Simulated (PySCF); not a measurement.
C3H5N2, SMILES c1c[nH+]c[nH]1, charge +1.

Coordinates come from a r2SCAN-D4/def2-SVP optimisation. The isomer is the one that the SMILES or the coordinates give; other isomers of the formula were not compared.

Two levels are set side by side: PBE/def2-TZVP (PySCF) and M06-2X/def2-TZVP (PySCF). Same geometry, gas phase. Differences are taken from unrounded values.

```json
[
 {"quantity": "orbital gap (eV)", "M06-2X": "9.28", "PBE": "5.05", "PBE minus M06-2X": "-4.23"},
 {"quantity": "highest occupied level (eV)", "M06-2X": "-13.97", "PBE": "-11.81", "PBE minus M06-2X": "2.16"},
 {"quantity": "lowest empty level (eV)", "M06-2X": "-4.69", "PBE": "-6.76", "PBE minus M06-2X": "-2.07"},
 {"quantity": "mean polarisability (bohr³)", "M06-2X": "40.5", "PBE": "41.1", "PBE minus M06-2X": "0.6"}
]
```

PBE's occupied levels lie high since its potential decays too fast outside the molecule; exact exchange lowers them and widens the gap. Differences between two approximate levels are no errors against the true value.

Rough cost on one machine, each run with all the roots and properties that it gave: M06-2X against PBE about 4 times.
